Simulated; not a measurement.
`ClB[CH2][SnH3]`. Total charge 0; spin multiplicity 1. Sn: def2 effective core potential. Geometry: relaxed with PBE0-D4/def2-TZVP. It is one conformer, not always the lowest.

```xyz
10

Cl   -1.574   -0.408   -2.245
B    -1.349    0.408   -0.700
C     0.019    0.924   -0.282
Sn    0.939   -0.759    0.762
H    -2.310    0.462    0.006
H     0.000    1.716    0.468
H     0.720    1.151   -1.087
H     1.355   -1.955   -0.377
H    -0.135   -1.391    1.925
H     2.335   -0.148    1.530
```

Question: What is the dipole moment at ωB97M-V/def2-TZVPP? (Best estimate.)

Answer: Computed: 1.82 D, with components (1.24, 0.62, 1.19) D in this frame, pointing from negative to positive charge.

Question: And with PBE, r2SCAN, B3LYP? (Estimate.)

Answer: the program gave: PBE 1.80 D, r2SCAN 1.87 D, B3LYP 1.82 D.

Question: Give the Mulliken charges with ωB97M-V, PBE, r2SCAN in def2-TZVPP. (Estimate.)

Answer: Computed: 
```csv
atom,ωB97M-V,PBE,r2SCAN
Cl1,-0.13,-0.15,-0.17
B2,-0.08,-0.02,0.04
C3,-0.43,-0.36,-0.36
Sn4,0.46,0.53,0.55
H5,0.08,0.01,0.00
H6,0.17,0.15,0.13
H7,0.17,0.14,0.12
H8,-0.07,-0.10,-0.10
H9,-0.08,-0.10,-0.11
H10,-0.08,-0.11,-0.12
```

B3LYP here is the variant with VWN-RPA as its local correlation; programs differ in this.

Wall times of runs on this molecule (10 atoms): PBE0-D4/def2-TZVPP single point, 2.9 s; wB97M-V/def2-TZVPP single point, 12 s; PBE0-D4/def2-TZVP relaxation, 63 s. They ran on 4 threads of Arm Neoverse V1. The hosts were shared with other jobs. The program was a development build.
